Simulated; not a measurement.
Sb V, configuration [Kr] 4d9 5s1 5p1 (not the ground configuration). All-electron calculation, Dirac Kohn-Sham, LDA (Slater exchange, VWN5 correlation), spin-unpolarised, spherical densities, finite nucleus; open shells are shared between the two j in proportion to 2j + 1; Fermi nuclear charge, rms radius 4.6802 fm. Program: a radial shooting solver on a logarithmic mesh with Libxc functionals.

Unscreened Slater integrals over Kohn-Sham orbitals (eV). Large and small components are both included. Empty in this configuration: 6s1/2.

F0(5p3/2,5p3/2): 11.262
F2(5p3/2,5p3/2): 6.1537
F0(5p3/2,5p1/2): 11.416
G2(5p3/2,5p1/2): 6.2147
F0(5p3/2,5s1/2): 11.972
G1(5p3/2,5s1/2): 7.9959
F0(5p3/2,4d5/2): 13.871
F2(5p3/2,4d5/2): 4.2296
G1(5p3/2,4d5/2): 1.4055
G3(5p3/2,4d5/2): 1.3178
F0(5p3/2,6s1/2): 7.7234
G1(5p3/2,6s1/2): 0.87396
F0(5p1/2,5p1/2): 11.579
F0(5p1/2,5s1/2): 12.172
G1(5p1/2,5s1/2): 8.3227
F0(5p1/2,4d5/2): 14.209
G3(5p1/2,4d5/2): 1.4428
F0(5p1/2,6s1/2): 7.7672
G1(5p1/2,6s1/2): 0.82437
F0(5s1/2,5s1/2): 12.905
F0(5s1/2,4d5/2): 15.560
G2(5s1/2,4d5/2): 2.1728
F0(5s1/2,6s1/2): 7.9280
G0(5s1/2,6s1/2): 0.53109
F0(4d5/2,4d5/2): 24.672
F2(4d5/2,4d5/2): 12.484
F4(4d5/2,4d5/2): 8.2716
F0(4d5/2,6s1/2): 8.6067
G2(4d5/2,6s1/2): 0.45608
F0(6s1/2,6s1/2): 6.5031

Time and hardware: the calculation behind this took 0.1 s of wall time on one thread (processor not recorded).
